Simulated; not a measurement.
Results of a calculation; reference values are marked as such.
Initial-state core-level shifts of neutral neptunium when its valence configuration changes from [Rn] 5f4 6d1 7s2. Level of theory: scalar-relativistic Kohn-Sham, r2SCAN, spin-polarised, spherical densities, finite nucleus; open shells are filled with parallel spins first (spin-orbit coupling, left out, can overturn this in heavy ions); meta-GGA in the generalised Kohn-Sham scheme; Fermi nuclear charge, rms radius 5.7436 fm (a radial shooting solver on a logarithmic mesh with Libxc functionals). Shifts are changes of the shell-averaged eigenvalues in eV (positive: less bound); the change of the density at the nucleus, which sets a Mossbauer isomer shift, is in e/bohr^3, on a base of 7.464e+06.

valence	2p	3s	3p	6s	density at nucleus
5f4 6d2 7s1	+1.248	+1.220	+1.219	+1.378	-147.3
5f5 6d1 7s1	+5.213	+5.469	+5.469	+3.960	-251.2
5f3 6d1 7s2 7p1	-7.651	-7.991	-7.991	-5.764	+194.7
5f4 6d1 7s1 7p1	-1.141	-1.143	-1.143	-1.138	-138.9
5f5 7s2	+4.425	+4.719	+4.720	+2.948	-127.9
5f1 6d1 7s2 7p3	-24.873	-26.085	-26.081	-17.561	+657.5
5f3 6d2 7s2	-4.813	-5.177	-5.178	-2.920	+138.8
5f4 7s2 7p1	-2.565	-2.532	-2.531	-2.666	+45.7
5f2 6d3 7s2	-9.953	-10.741	-10.741	-5.814	+282.1

Run times: 10 timed runs behind this took 0.25 to 0.3 s of wall time each (median 0.26 s), on one thread (processor not recorded).
